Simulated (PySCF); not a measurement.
PySCF input file for Al2(mu-NH2)2(H)4 (Al₂H₈N₂), SMILES [AlH2][NH2].[NH2][AlH2] (of the two monomers; the molecule is their bridged dimer), neutral, multiplicity 1, PBE0-D3(BJ)/def2-SVP. Geometry optimised at PBE0-D3(BJ)/def2-SVP. The isomer is the one that the SMILES or the coordinates give; other isomers of the formula were not compared.

```python
import numpy as np
from pyscf import gto, scf, dft, df
from pyscf.hessian import thermo

mol = gto.M(
    atom='''
    Al   -0.00000000   -0.00000000   -1.42274571
    Al    0.00000000    0.00000000    1.42274572
    N     0.00000000   -1.36287544   -0.00000000
    H     0.81692898   -1.97494364   -0.00000001
    H    -0.81692898   -1.97494364   -0.00000001
    H    -1.40533992    0.00000001   -2.17724110
    H     1.40533992    0.00000001   -2.17724110
    N    -0.00000000    1.36287544   -0.00000000
    H     0.81692898    1.97494364    0.00000001
    H    -0.81692898    1.97494364    0.00000001
    H    -1.40533992   -0.00000001    2.17724110
    H     1.40533992   -0.00000001    2.17724110
    ''',
    basis='def2-SVP',
    charge=0,
    spin=0,
    max_memory=1600,
    verbose=3,
)
mf = dft.RKS(mol, xc='pbe0').density_fit(auxbasis='def2-universal-jkfit')
mf.disp = 'd3bj'
mf.grids.level = 3
mf.conv_tol = 1e-11
mf.max_cycle = 100
mf.kernel()

# [left out here: the lines that compute and print the analytic Hessian (its translational invariance restored by hand, since the grid's response is missing), thermochemistry and intensities]
```

Program output:

```
[...]
       3   H                -0.00  0.16  0.00   -0.11 -0.27  0.00   -0.00 -0.00 -0.22
       4   H                 0.00  0.16  0.00   -0.11  0.27 -0.00   -0.00  0.00 -0.22
       5   H                -0.00  0.00  0.05   -0.00  0.32  0.00    0.00 -0.44  0.00
       6   H                 0.00  0.00  0.05   -0.00 -0.32 -0.00   -0.00 -0.44 -0.00
       7   N                -0.00 -0.16 -0.00   -0.09  0.00 -0.00   -0.00 -0.00  0.03
       8   H                -0.00 -0.16 -0.00    0.11 -0.27 -0.00    0.00 -0.00  0.22
       9   H                 0.00 -0.16 -0.00    0.11  0.27  0.00    0.00 -0.00  0.22
      10   H                -0.00 -0.00 -0.05   -0.00  0.32 -0.00    0.00  0.44 -0.00
      11   H                 0.00 -0.00 -0.05   -0.00 -0.32  0.00   -0.00  0.44  0.00
Mode                                12                  13                  14
Irrep
Freq [cm^-1]                      728.9682            743.5242            760.2325
Reduced mass [au]                   1.0619              1.5798              1.3373
Force const [Dyne/A]                0.3325              0.5146              0.4554
Char temp [K]                    1048.8229           1069.7658           1093.8053
Normal mode                   x     y     z       x     y     z       x     y     z
       0  Al                 0.00 -0.00  0.02    0.05  0.00 -0.00    0.00 -0.06 -0.00
       1  Al                 0.00 -0.00  0.02    0.05  0.00 -0.00    0.00 -0.06  0.00
       2   N                -0.00  0.00  0.03   -0.10  0.00  0.00   -0.00  0.05  0.00
       3   H                -0.00  0.00 -0.10    0.12  0.28 -0.00   -0.00  0.04 -0.00
       4   H                 0.00 -0.00 -0.10    0.12 -0.28  0.00    0.00  0.04 -0.00
       5   H                 0.23  0.00 -0.41   -0.08 -0.00  0.23   -0.00  0.43  0.00
       6   H                -0.23  0.00 -0.41   -0.08  0.00 -0.23    0.00  0.43  0.00
       7   N                -0.00  0.00  0.03   -0.10 -0.00 -0.00   -0.00  0.05  0.00
       8   H                 0.00 -0.00 -0.10    0.12 -0.28  0.00    0.00  0.04  0.00
       9   H                 0.00  0.00 -0.10    0.12  0.28 -0.00   -0.00  0.04  0.00
      10   H                -0.23  0.00 -0.41   -0.08 -0.00 -0.23   -0.00  0.43 -0.00
      11   H                 0.23  0.00 -0.41   -0.08  0.00  0.23    0.00  0.43 -0.00
Mode                                15                  16                  17
Irrep
Freq [cm^-1]                      765.5982            807.9902            848.0711
Reduced mass [au]                   1.0981              1.0080              1.0808
Force const [Dyne/A]                0.3792              0.3877              0.4580
Char temp [K]                    1101.5254           1162.5180           1220.1855
Normal mode                   x     y     z       x     y     z       x     y     z
       0  Al                -0.00  0.00 -0.04   -0.00  0.00 -0.00    0.04  0.00  0.00
       1  Al                -0.00  0.00  0.04   -0.00  0.00 -0.00   -0.04 -0.00  0.00
       2   N                 0.00  0.01  0.00    0.00  0.00  0.00    0.00  0.00 -0.00
       3   H                 0.00  0.01 -0.00   -0.00 -0.00 -0.46   -0.00 -0.00 -0.45
       4   H                -0.00  0.01 -0.00   -0.00  0.00  0.46   -0.00  0.00  0.45
       5   H                -0.24 -0.00  0.41    0.00 -0.19 -0.00   -0.05 -0.00  0.15
       6   H                 0.24 -0.00  0.41    0.00  0.19  0.00   -0.05  0.00 -0.15
       7   N                 0.00 -0.01 -0.00    0.00 -0.00  0.00    0.00  0.00  0.00
       8   H                 0.00 -0.01  0.00   -0.00  0.00  0.46   -0.00  0.00 -0.45
       9   H                -0.00 -0.01  0.00   -0.00 -0.00 -0.46   -0.00  0.00  0.45
      10   H                -0.24 -0.00 -0.41    0.00  0.19  0.00    0.05  0.00  0.15
      11   H                 0.24 -0.00 -0.41    0.00 -0.19 -0.00    0.05  0.00 -0.15
Mode                                18                  19                  20
Irrep
Freq [cm^-1]                      851.7180            854.7798           1547.1421
Reduced mass [au]                   1.2766              1.3165              1.0948
Force const [Dyne/A]                0.5456              0.5667              1.5439
Char temp [K]                    1225.4326           1229.8378           2225.9930
Normal mode                   x     y     z       x     y     z       x     y     z
       0  Al                 0.00 -0.02 -0.00    0.00  0.00 -0.02    0.00  0.00  0.00
       1  Al                -0.00  0.02 -0.00   -0.00 -0.00 -0.02    0.00  0.00 -0.00
       2   N                 0.00 -0.00  0.09    0.00 -0.00  0.09   -0.00 -0.06 -0.00
       3   H                -0.00 -0.00 -0.41   -0.00 -0.00 -0.42    0.30  0.37  0.00
       4   H                -0.00  0.00 -0.41   -0.00  0.00 -0.42   -0.30  0.37  0.00
       5   H                -0.00  0.16  0.00   -0.06 -0.00  0.09    0.00  0.01  0.00
       6   H                 0.00  0.16  0.00    0.06 -0.00  0.09   -0.00  0.01  0.00
       7   N                 0.00 -0.00 -0.09   -0.00 -0.00  0.09    0.00 -0.06 -0.00
       8   H                -0.00 -0.00  0.41    0.00 -0.00 -0.42   -0.30  0.37  0.00
       9   H                -0.00 -0.00  0.41    0.00 -0.00 -0.42    0.30  0.37 -0.00
      10   H                 0.00 -0.16  0.00    0.06  0.00  0.09    0.00  0.01 -0.00
      11   H                -0.00 -0.16  0.00   -0.06  0.00  0.09   -0.00  0.01 -0.00
Mode                                21                  22                  23
Irrep
Freq [cm^-1]                     1557.7875           1903.9760           1906.7147
Reduced mass [au]                   1.0798              1.0212              1.0602
Force const [Dyne/A]                1.5438              2.1812              2.2710
Char temp [K]                    2241.3093           2739.3975           2743.3379
Normal mode                   x     y     z       x     y     z       x     y     z
       0  Al                -0.00  0.00  0.00   -0.00  0.00  0.02   -0.03  0.00 -0.00
       1  Al                -0.00  0.00 -0.00    0.00  0.00  0.02    0.03  0.00 -0.00
       2   N                 0.00  0.05  0.00   -0.00 -0.00  0.00   -0.00 -0.00 -0.00
       3   H                -0.30 -0.38 -0.00   -0.00  0.00  0.01   -0.00  0.00 -0.00
       4   H                 0.30 -0.38 -0.00    0.00  0.00  0.01   -0.00  0.00  0.00
       5   H                 0.01 -0.00  0.01   -0.44 -0.00 -0.23    0.42  0.00  0.24
       6   H                -0.01 -0.00  0.01    0.44 -0.00 -0.23    0.42 -0.00 -0.24
       7   N                 0.00 -0.05 -0.00    0.00 -0.00  0.00    0.00  0.00 -0.00
       8   H                -0.30  0.38  0.00   -0.00  0.00  0.01   -0.00  0.00 -0.00
       9   H                 0.30  0.38  0.00   -0.00  0.00  0.01   -0.00 -0.00  0.00
      10   H                 0.01 -0.00 -0.01    0.44 -0.00 -0.23   -0.42 -0.00  0.24
      11   H                -0.01 -0.00 -0.01   -0.44 -0.00 -0.23   -0.42  0.00 -0.24
Mode                                24                  25                  26
Irrep
Freq [cm^-1]                     1911.2706           1914.5656           3540.1712
Reduced mass [au]                   1.0618              1.0236              1.0528
Force const [Dyne/A]                2.2852              2.2107              7.7740
Char temp [K]                    2749.8929           2754.6336           5093.5181
Normal mode                   x     y     z       x     y     z       x     y     z
       0  Al                -0.03  0.00  0.00    0.00 -0.00  0.02   -0.00 -0.00  0.00
       1  Al                -0.03  0.00 -0.00    0.00  0.00 -0.02   -0.00 -0.00 -0.00
       2   N                -0.00 -0.00 -0.00    0.00 -0.00 -0.00   -0.00  0.04  0.00
       3   H                -0.00 -0.00  0.00   -0.00 -0.01 -0.00    0.40 -0.28  0.00
       4   H                -0.00  0.00 -0.00    0.00 -0.01 -0.00   -0.40 -0.28 -0.00
       5   H                 0.42 -0.00  0.23   -0.44 -0.00 -0.23    0.00  0.00  0.00
       6   H                 0.42 -0.00 -0.23    0.44 -0.00 -0.23   -0.00  0.00  0.00
       7   N                -0.00 -0.00  0.00    0.00  0.00 -0.00   -0.00 -0.04 -0.00
       8   H                -0.00  0.00  0.00   -0.00  0.01  0.00    0.40  0.28 -0.00
       9   H                -0.00 -0.00 -0.00    0.00  0.01  0.00   -0.40  0.28 -0.00
      10   H                 0.42 -0.00 -0.23   -0.44 -0.00  0.23    0.00  0.00 -0.00
      11   H                 0.42 -0.00  0.23    0.44 -0.00  0.23   -0.00  0.00 -0.00
Mode                                27                  28                  29
Irrep
Freq [cm^-1]                     3540.7413           3617.0722           3617.1263
Reduced mass [au]                   1.0525              1.0913              1.0908
Force const [Dyne/A]                7.7744              8.4126              8.4089
Char temp [K]                    5094.3384           5204.1616           5204.2394
Normal mode                   x     y     z       x     y     z       x     y     z
       0  Al                 0.00 -0.00 -0.00    0.00 -0.00  0.00   -0.00 -0.00 -0.00
       1  Al                 0.00 -0.00  0.00    0.00 -0.00 -0.00   -0.00 -0.00  0.00
       2   N                 0.00 -0.04  0.00    0.05  0.00  0.00   -0.06 -0.00  0.00
       3   H                -0.40  0.28  0.00   -0.36  0.28 -0.00    0.39 -0.30  0.00
       4   H                 0.40  0.28  0.00   -0.36 -0.28  0.00    0.39  0.30 -0.00
       5   H                -0.00  0.00 -0.00   -0.00  0.00  0.00    0.00  0.00 -0.00
       6   H                 0.00  0.00 -0.00   -0.00 -0.00 -0.00    0.00 -0.00  0.00
       7   N                -0.00 -0.04 -0.00    0.06 -0.00  0.00    0.05 -0.00  0.00
       8   H                 0.40  0.28  0.00   -0.39 -0.30  0.00   -0.36 -0.28  0.00
       9   H                -0.40  0.28  0.00   -0.39  0.30 -0.00   -0.36  0.28 -0.00
      10   H                -0.00  0.00  0.00   -0.00  0.00 -0.00    0.00  0.00  0.00
      11   H                 0.00  0.00  0.00   -0.00 -0.00  0.00    0.00 -0.00 -0.00
temperature 298.1500 [K]
pressure 101325.00 [Pa]
Rotational constants [GHz] 6.44498 3.63583 2.57707
Symmetry number 4
Zero-point energy (ZPE) 0.08407 [Eh]   220729.608 [J/mol]
                           tot       elec      trans        rot        vib
Entropy [J/mol/K]       318.392      0.000    164.872     97.588     55.932
Cv [J/mol/K]            114.639      0.000     12.472     12.472     89.696
Cp [J/mol/K]            122.954      0.000     20.786     12.472     89.696
Internal energy [J/mol]                      3718.434   3718.434 231410.185
Internal energy [Eh]   -598.61998  -598.71095
Enthalpy [J/mol]                             6197.391   3718.434 231410.185
Enthalpy [Eh]          -598.61904
Gibbs free energy [J/mol]                  -42959.120 -25377.414 214734.074
Gibbs free energy [Eh] -598.65519
mode   freq/cm-1   IR/(km/mol)
   1       94.91        27.645
   2      340.56         0.000
   3      363.62         0.000
   4      397.33        25.250
   5      437.36         0.000
   6      453.33         0.000
   7      464.49         0.000
   8      530.01         0.786
   9      533.15        50.934
  10      599.93         0.000
  11      629.88         0.000
  12      641.10         0.000
  13      728.97       326.920
  14      743.52       209.457
  15      760.23       624.147
  16      765.60         0.000
  17      807.99         0.000
  18      848.07         0.000
  19      851.72         0.000
  20      854.78       616.325
  21     1547.14        94.082
  22     1557.79         0.000
  23     1903.98       272.077
  24     1906.71         0.000
  25     1911.27       581.101
  26     1914.57         0.000
  27     3540.17         0.000
  28     3540.74        73.559
  29     3617.07        78.398
  30     3617.13         0.119
max |gradient| / (hartree/bohr): 2.8028655517731876e-05
APT charges: [ 1.3012  1.3012 -0.8736  0.1837  0.1837 -0.3975 -0.3975 -0.8736  0.1837
  0.1837 -0.3975 -0.3975]
```

The run converged.

Cost: about 3.0 core-minutes (a rough figure).
